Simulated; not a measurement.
Species: GePH₄, charge 0, doublet. GePH4 (SMILES [PH2][GeH2], doublet).
B3LYP-D3(BJ)/def2-TZVP minimum from the program:
```xyz
6

Ge    -0.5522     0.5308     0.0052
P      1.1261    -1.0923     0.0070
H     -0.2893     1.4827     1.2051
H     -1.9043    -0.1883     0.2692
H      2.1573    -0.2529    -0.4838
H      0.8147    -1.6419    -1.2618
```
Charge 0, spin multiplicity 2.

Total energies in def2-SVP, 13 correlated electrons, 19 frozen orbitals. Radicals and triplets start from unrestricted determinants; spin-orbit coupling is neglected. Correlated methods leave the cores frozen (noble-gas shells, and filled d and f shells in the p block). No relativity.

```json
[
 {"method": "HF", "program": "unnamed code", "energy (Eh)": "-2418.03068", "minus CCSDT(Q) (mEh)": "257.59"},
 {"method": "MP2", "program": "unnamed code", "energy (Eh)": "-2418.23743", "minus CCSDT(Q) (mEh)": "50.85"},
 {"method": "CCSD", "program": "unnamed code", "energy (Eh)": "-2418.27952", "minus CCSDT(Q) (mEh)": "8.75"},
 {"method": "CCSD(T)", "program": "unnamed code", "energy (Eh)": "-2418.28672", "minus CCSDT(Q) (mEh)": "1.56"},
 {"method": "CCSDT(Q)", "program": "unnamed code", "energy (Eh)": "-2418.28827", "minus CCSDT(Q) (mEh)": "0.00"}
]
```

Rough core times of the program's runs on a shared machine: CCSD(T) under 20 s, CCSDT(Q) 3 min.
